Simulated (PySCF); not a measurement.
CH6BBiO.
Numbering: `[CH3:1][O:2][BH:3][BiH2:4]` (hydrogens: H5, H6, H7 on C1; H8 on B3; H9, H10 on Bi4)

Computed by this run: PySCF, PBE0-D3(BJ)/def2-SVP geometry optimisation, gas phase, def2 core potentials past Kr; density fitting, grid level 1; the optimiser is geomeTRIC in internal coordinates, started from a GFN2-xTB structure with every atom displaced at random (about 0.01 Å).

Step 0: E = -9691.2264 eV
```
atom  x, y, z in Å  |  force x, y, z in eV/Å
C1      1.3163    0.8216    0.1172   -1.282   0.720  -0.608
O2      0.9797   -0.4626    0.5257    0.401   0.049   0.097
B3     -0.0571   -1.2074    0.1575    0.282   0.454  -0.017
Bi4    -1.7350   -0.6773   -1.3693   -0.501  -0.011   0.020
H5      1.4837    1.4465    0.9906    0.186   0.207   0.410
H6      0.4770    1.2946   -0.4695    0.615  -0.301   0.313
H7      2.2137    0.8155   -0.4942    0.448  -0.118  -0.241
H8     -0.0141   -2.2601    0.6712   -0.342  -1.069   0.291
H9     -2.9279   -0.8615   -0.0122    0.154  -0.088  -0.205
H10    -1.6858    1.0697   -0.9942    0.040   0.157  -0.059
```

Question: Estimate the geometry and energy of step 1. (The exact step hangs on the optimiser's Hessian estimate; all steps are aligned on step 0, rigid shifts and turns removed.)

Answer: E = -9691.3179 eV, largest force 0.230 eV/Å
```
atom  x, y, z in Å  |  force x, y, z in eV/Å
C1      1.3443    0.8437    0.0919    0.221  -0.043   0.048
O2      1.0044   -0.4380    0.5529   -0.055  -0.063  -0.026
B3     -0.0498   -1.1793    0.2024    0.046   0.007   0.033
Bi4    -1.7397   -0.6067   -1.3692    0.005   0.053   0.055
H5      1.5163    1.4998    0.9600   -0.032  -0.023  -0.064
H6      0.5583    1.2733   -0.5426   -0.107   0.077  -0.046
H7      2.2825    0.7776   -0.4852   -0.076   0.024   0.054
H8     -0.1070   -2.2837    0.7034   -0.029   0.040  -0.017
H9     -2.9571   -1.0351   -0.1202    0.022   0.005  -0.017
H10    -1.8018    1.1274   -0.8705    0.004  -0.076  -0.019
```

The energy changes by -0.0914 eV. The first-order estimate −F·Δx gives -0.1924 eV and the mean of the old and new forces, exact on a quadratic surface, -0.0900 eV. The step makes an angle of 77° with the force vector and moves no atom by more than 0.207 Å.

The cost below is that of the whole optimisation. Hardware: one thread of an Arm Neoverse V2 (shared host). Cost: 17 s, 0.47 GiB resident at most.
